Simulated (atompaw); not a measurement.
How hard is this At PAW (atompaw) potential?

* Element: astatine (At)
* Generator: atompaw 4.2.0.5
* Type: PAW
* Functional: PBE
* Relativity: scalar-relativistic
* Frozen core: [Xe] 4f14 5d10
* Valence charge: 7
* Reference configuration: 6s2 6p5
* Partial waves: 6s (bound): rc 1.50 bohr; 6s channel at 2.05 Ry: rc 1.50 bohr; 6p (bound): rc 2.60 bohr; 6p channel at 2.25 Ry: rc 2.60 bohr; 6d channel at -0.05 Ry: rc 1.95 bohr; 6d channel at 1.15 Ry: rc 1.95 bohr
* Local potential: bessel scheme, radius 2.34 bohr
* Core correction: smooth core density matched at 1.75 bohr
* Augmentation charge: besselshape compensation charge, radius 2.20 bohr; PAW radius 2.60 bohr; waves and projectors: custom polynom gramschmidtortho

The pseudo-atom Hamiltonian at the reference potential is diagonalised in spherical Bessel functions j_l(qr) that vanish at 20 bohr, with q² up to the cutoff. All-electron valence levels (Ry): 6s -1.4240, 6p -0.4900.

Question: How do the lowest levels (Ry) of each channel move with the cutoff, and are there ghosts?

Answer:

```
cutoff (Ry)     s #1     s #2     p #1    p #2     d #1    f #1  Σ f·Δε (mRy)
          8  -2.2718  -0.7161  -0.4898  0.0253   0.0397  0.1135        1416.8
         10  -2.3906  -0.9628  -0.4899  0.0253  -0.0741  0.1135         923.2
         15  -2.6488  -1.2972  -0.4900  0.0253  -1.5379  0.1135         253.7
         18  -2.7624  -1.3914  -0.4900  0.0253  -2.1812  0.1135          65.1
         21  -2.7917  -1.4134  -0.4900  0.0253  -2.3385  0.1135          21.2
         30  -2.8028  -1.4219  -0.4900  0.0253  -2.3985  0.1135           4.1
         35  -2.8030  -1.4222  -0.4900  0.0253  -2.4035  0.1135           3.6
         40  -2.8038  -1.4230  -0.4900  0.0253  -2.4146  0.1135           2.0
         45  -2.8042  -1.4235  -0.4900  0.0253  -2.4193  0.1135           1.0
         55  -2.8045  -1.4239  -0.4900  0.0253  -2.4211  0.1135           0.2
         60  -2.8045  -1.4239  -0.4900  0.0253  -2.4214  0.1135           0.2
        400  -2.8046  -1.4240  -0.4900  0.0253  -2.4231  0.1135           0.0
```

Result: ghost states, extra bound levels that the all-electron valence spectrum of the same l lacks: s at -38.2 eV, d at -33.0 eV (a true bound ghost makes a file unfit for plane-wave use); 10 mRy is reached at 25 Ry and 1 mRy at 50 Ry.

The atompaw run behind this took 13 s of wall time on one thread (processor not recorded).
